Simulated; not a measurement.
Values are calculated unless marked as measured or tabulated.
Species: the ytterbium ion Yb61+. Configuration: [He] 2s1.5 2p5.5 (fractional occupations, a model configuration). Code: a radial shooting solver on a logarithmic mesh with Libxc functionals. Model: scalar-relativistic Kohn-Sham, PBEsol, spin-unpolarised, spherical densities, finite nucleus; Fermi nuclear charge, rms radius 5.3108 fm.

Normalised radial functions P(r) = r R(r), r in bohr:

```
   r/bohr * 1s, o 2s, + 2p (the largest magnitude, 6.33, reaches the edge; | marks zero, & curves that meet)
0.0009887                             + o    *
 0.001227                             +  o    *
 0.001523                             +  o      *
  0.00189                             +   o      *
 0.002346                             +    o       *
 0.002888                             +    o         *
 0.003585                             |+    o          *
 0.004449                             |+     o           *
 0.005521                             |+      o             *
 0.006853                             | +     o               *
 0.008437                             | +     o                 *
  0.01047                             |  +    o                  *
    0.013                             |   +  o                   *
  0.01613                             |     &                   *
  0.02002                             |   o   +               *
  0.02484                             o         +          *
  0.03059                         o   |           +    *
  0.03796                     o       |           * +
  0.04712                 o           |       *      +
  0.05848              o              |   *          +
  0.07258             o               | *            +
  0.09007               o             |*          +
   0.1109                  o          *        +
   0.1376                      o      *     +
   0.1708                          o  *  +
    0.212                            o*+
   0.2631                             &
   0.3266                             &
   0.4021                             &
    0.499                             &
   0.6193                             &
```

1s: eigenvalue -66706 eV, 0 radial nodes, <r> = 0.0196 bohr, 90 % of the charge inside 0.0357 bohr. 2s: eigenvalue -15437.9 eV, 1 radial node at r = 0.0251 bohr, <r> = 0.0816 bohr, 90 % of the charge inside 0.126 bohr. 2p: eigenvalue -14276.8 eV, 0 radial nodes, <r> = 0.0722 bohr, 90 % of the charge inside 0.117 bohr.

The calculation behind this took 0.06 s of wall time on one thread (processor not recorded).
